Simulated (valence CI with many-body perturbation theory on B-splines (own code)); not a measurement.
## Energy levels of Lv77+

Computed by valence CI with perturbative core correlation (CI+MBPT): three valence electrons over a frozen Dirac-Fock core [Kr], radial functions for each j: 7 s, 7 p, 8 d, 6 f, 4 g, 1 h, with the one-electron correlation potential Σ1 (screened to all orders), the two-electron term Σ2, the three-electron term Σ3, Breit, model QED; selected single and double excitations, second order for the rest, scaled by the run's own slope (own B-spline code, finite nucleus).

The last digits are not significant, and no measured levels were compared; by estimate large intervals hold to a few tenths of a per cent, small ones and those within an open d or f shell to about a per cent. Excitations out of the core, of the other parity, are not computed and may begin above about 265 eV (a cautious bound); beyond it only levels of the ground parity were kept, without lifetimes. The start configuration was taken from a lighter ion of the sequence.

Levels 1 to 16 of 16, with energies above the lowest level, (4d3/2^3) J=3/2. "Leading %" is the weight of the configuration and term that name the level; weights of strongly mixed levels are sums over their largest components and can fall short. In the jj column 3d3/2^4 stands for four electrons in 3d with j = 3/2. Lifetimes count E1, E2, E3, M1 and M2 decay at the calculated energies, and are blank where another channel may lead or the interval is too uncertain; long ones can be off by a factor of two.

```
No.  Configuration  Term     J  E (eV)  Leading %  Lifetime      g             Leading jj
  1            4d3    2D   3/2    0.00         44            0.766        4d3/2^3 (100 %)
  2            4d3    4F   5/2  184.25         77   14.9 ns  1.059  4d3/2^2 4d5/2 (100 %)
  3            4d3    4P   3/2  188.08         38   19.4 ns  1.139  4d3/2^2 4d5/2 (100 %)
  4            4d3    2H   9/2  191.55         51            1.013  4d3/2^2 4d5/2 (100 %)
  5            4d3    2G   7/2  192.28         51   6.09 μs  1.022  4d3/2^2 4d5/2 (100 %)
  6            4d3    4P   1/2  192.29         55   52.3 ns  1.747  4d3/2^2 4d5/2 (100 %)
  7            4d3    2D   5/2  210.57         55    276 ns  1.182  4d3/2^2 4d5/2 (100 %)
  8            4d3    4F   7/2  374.70         75            1.141  4d3/2 4d5/2^2 (100 %)
  9            4d3    4F   9/2  378.81         46            1.120  4d3/2 4d5/2^2 (100 %)
 10            4d3    4P   3/2  381.98         39            1.078  4d3/2 4d5/2^2 (100 %)
 11            4d3    4P   5/2  384.21         50            1.342  4d3/2 4d5/2^2 (100 %)
 12            4d3    2P   1/2  384.32         55            1.563  4d3/2 4d5/2^2 (100 %)
 13            4d3    2H  11/2  385.50        100            1.077  4d3/2 4d5/2^2 (100 %)
 14            4d3    2F   7/2  391.67         71            1.064  4d3/2 4d5/2^2 (100 %)
 15            4d3    2F   5/2  392.50         48            1.055  4d3/2 4d5/2^2 (100 %)
 16            4d3    2D   3/2  407.38         86            0.833  4d3/2 4d5/2^2 (100 %)
```

The ionisation energy to 4d2 3F_2 of the next ion comes out as 6290.5 eV. All 16 levels together are meant to be complete up to 265.47 eV.

Timing: the run behind this took 27 s of wall time on one thread of Intel Xeon at 2.3 GHz. The host was shared with other jobs.
